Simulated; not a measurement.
Results of a calculation; reference values are marked as such.
All-electron atom: Og CXIV in [He] 2s2 2p1 (not the ground configuration). Level of theory: Dirac Kohn-Sham, BLYP, spin-unpolarised, spherical densities, point nucleus; open shells fill j = l - 1/2 first (a radial shooting solver on a logarithmic mesh with Libxc functionals).

Unscreened Slater integrals over Kohn-Sham orbitals (cm^-1). Large and small components are both included. Empty in this configuration: 2p3/2.

integral              value
F0(2p1/2,2p1/2)     7839600
F0(2p1/2,2s1/2)     6583200
G1(2p1/2,2s1/2)     2768000
F0(2p1/2,1s1/2)  1.1465e+07
G1(2p1/2,1s1/2)     1334900
F0(2p1/2,2p3/2)     5860200
G2(2p1/2,2p3/2)     1978500
F0(2s1/2,2s1/2)     5882200
F0(2s1/2,1s1/2)     9150100
G0(2s1/2,1s1/2)     1639700
F0(2s1/2,2p3/2)     5283900
G1(2s1/2,2p3/2)     2965400
F0(1s1/2,1s1/2)  2.5422e+07
F0(1s1/2,2p3/2)     6843500
G1(1s1/2,2p3/2)      857050
F0(2p3/2,2p3/2)     4969000
F2(2p3/2,2p3/2)     2349600

Cost: the calculation behind this took 0.04 s of wall time on one thread (processor not recorded).
